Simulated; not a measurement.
Reaction (substitution at a C–B bond): `CBOCO` + `O[SiH](Br)O[SiH3]` → `CO[SiH](Br)O[SiH3]` + `BOCO`

Program: an electronic-structure code. Geometries: PBE0-D4/def2-TZVP. ΔE: electronic, gas phase. CCSD(T)/CBS adds triple-zeta CCSD(T) − MP2 to the extrapolated MP2 energy (def2 sets, frozen cores). DFT in def2-TZVPP. B3LYP here is the variant with VWN-RPA as its local correlation; programs differ in this. For Br outer-core shells are correlated without core-valence functions, which leaves a few kJ/mol of doubt a bond. Scalar relativity is left out up to krypton. One conformer a species, not always the lowest.

```
         level  ΔE (kJ/mol)
       ωB97X-V        102.3
       ωB97M-V        107.6
          PBE0        111.1
         B3LYP        103.5
MP2/def2-TZVPP        110.0
 HF/def2-QZVPP         93.9
MP2/def2-QZVPP        111.1
  HF/CBS(def2)         93.8
```

(1) What does CCSD(T)/CBS give? (An estimate is asked.)

Largest T1 diagnostic among the species: 0.013.

Results:

(1) The program gave: +107.5 kJ/mol. The listed levels differ from it by -5.2, 0.1, 3.6, -4.0, 2.5, -13.6, 3.6, -13.7 kJ/mol.

In def2-TZVPP, CCSD(T) changes the Hartree–Fock value by +10.4 kJ/mol (the triples alone add +0.4 kJ/mol) and MP2 changes it by +15.3 kJ/mol. The D4 term adds −3.2 kJ/mol with B3LYP and −1.9 kJ/mol with PBE0; it sums over pairs of atoms, weighted by their polarisabilities, and B3LYP, whose exchange is more repulsive, gets the larger term.

CCSD(T)/CBS has its own doubt, a few kJ/mol and more with outer-core shells, so smaller differences from it don't rank the levels.

Wall-clock times of runs on species here (9 to 13 atoms): PBE0-D4/def2-TZVPP single point (4 runs), 2.2 to 7 s each on 2 to 4 threads, plus one NVIDIA H100 GPU for one of the runs; PBE0-D4/def2-TZVP vibrational analysis (3 runs), 2 to 3 min each on 2 to 4 threads. They ran on various AMD EPYC, Arm Neoverse and Intel Xeon processors. The hosts and some GPUs were shared, and the program was a development build.
